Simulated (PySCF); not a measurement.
# Nuclear quadrupole coupling in `CNC[C@@H]([SiH3])[Si@H](C)F`

C4H14FNSi2.
Z-matrix (Å and degrees, GFN2-xTB geometry), rows numbered from 1:
```
C 
N   1  1.4482
C   2  1.4558  1  113.79
C   3  1.5270  2  107.69  1    85.03
Si  4  1.9159  3  104.22  2    34.55
Si  4  1.8910  3  112.88  2   160.26
C   6  1.8966  4  113.11  3    53.27
F   6  1.6225  4  107.00  3   -62.76
H   1  1.0887  2  109.17  3   -60.87
H   1  1.0887  2  109.09  3  -179.20
H   1  1.1003  2  112.93  3    59.72
H   2  1.0154  1  109.11  3  -124.17
H   3  1.0924  2  107.60  1  -157.43
H   3  1.1025  2  112.10  1   -38.94
H   4  1.0929  3  108.89  2   -79.84
H   5  1.4576  4  110.79  3    46.39
H   5  1.4740  4  106.33  3   164.22
H   5  1.4616  4  112.10  3   -79.96
H   6  1.4581  4  113.76  3  -177.24
H   7  1.0860  6  110.80  4  -172.99
H   7  1.0869  6  111.40  4   -53.48
H   7  1.0855  6  111.72  4    67.00
```

Field gradients from the PBE0/pcSseg-1 density (PySCF, non-relativistic), principal values in atomic units, ordered |Vxx| ≤ |Vyy| ≤ |Vzz|:

```tsv
atom	Vxx	Vyy	Vzz
N2	0.4973	0.6235	-1.1208
```

Question: Find the asymmetry η = (Vxx − Vyy)/Vzz and the couplings χ = eQV/h (234.96 MHz × Q in barn × V in au), with Q(14N) = 0.02044 b.

Answer: 
```json
{"atom": "N2", "environment": "secondary amine nitrogen", "nucleus": "14N", "η": "0.11", "χzz (MHz)": "-5.38", "χxx (MHz)": "2.39", "χyy (MHz)": "2.99"}
```

Question: What is Vzz at N2 in SI units (1 au = 9.71736 × 10²¹ V/m²)?

Answer: -1.1208 au = -10.892 × 10²¹ V/m².

Question: And the gradient at the other heavy atoms, for which no coupling is worked out here?

Answer: 
| atom | environment | Vzz (au) | η |
| --- | --- | --- | --- |
| C1 | N-methyl carbon | 0.217 | 0.13 |
| C3 | sp3 carbon bound to nitrogen | 0.200 | 0.57 |
| C4 | sp3 carbon bound to silicon | 0.092 | 0.74 |
| Si5 | SiH3 silicon | 0.179 | 0.87 |
| Si6 | fluorine-bound silicon | 0.750 | 0.16 |
| C7 | Si-methyl carbon | -0.061 | 0.24 |
| F8 | silicon-bound fluorine | 1.237 | 0.03 |

Question: What couplings would deuterons (Q(2H) = 0.00286 b) have in place of the hydrogens, at this geometry?

Answer: 
| atom | bonded to | bond length (Å) | Vzz (au) | η | χzz (kHz) |
| --- | --- | --- | --- | --- | --- |
| H9 | C1 | 1.089 | 0.3078 | 0.06 | 207 |
| H10 | C1 | 1.089 | 0.3092 | 0.05 | 208 |
| H11 | C1 | 1.100 | 0.2879 | 0.05 | 194 |
| H12 | N2 | 1.015 | 0.3925 | 0.17 | 264 |
| H13 | C3 | 1.092 | 0.2947 | 0.06 | 198 |
| H14 | C3 | 1.102 | 0.2831 | 0.05 | 190 |
| H15 | C4 | 1.093 | 0.3147 | 0.04 | 211 |
| H16 | Si5 | 1.458 | 0.1702 | 0.04 | 114 |
| H17 | Si5 | 1.474 | 0.1553 | 0.02 | 104 |
| H18 | Si5 | 1.462 | 0.1675 | 0.05 | 113 |
| H19 | Si6 | 1.458 | 0.1631 | 0.01 | 110 |
| H20 | C7 | 1.086 | 0.3249 | 0.01 | 218 |
| H21 | C7 | 1.087 | 0.3239 | 0.01 | 218 |
| H22 | C7 | 1.085 | 0.3268 | 0.01 | 220 |

Isolated species at its GFN2-xTB geometry (one conformer only). GFN2-xTB bond lengths can be off by several hundredths of an ångström, more for odd bonds, and the gradients follow them. With so small a basis the couplings can be 20 % off.

The PBE0/pcSseg-1 NMR shielding run behind this (22 atoms in its input) needed 81 s of wall time on one thread of Arm Neoverse N1, with a peak memory of 1.1 GiB. The host was shared with other jobs, which can slow a run.
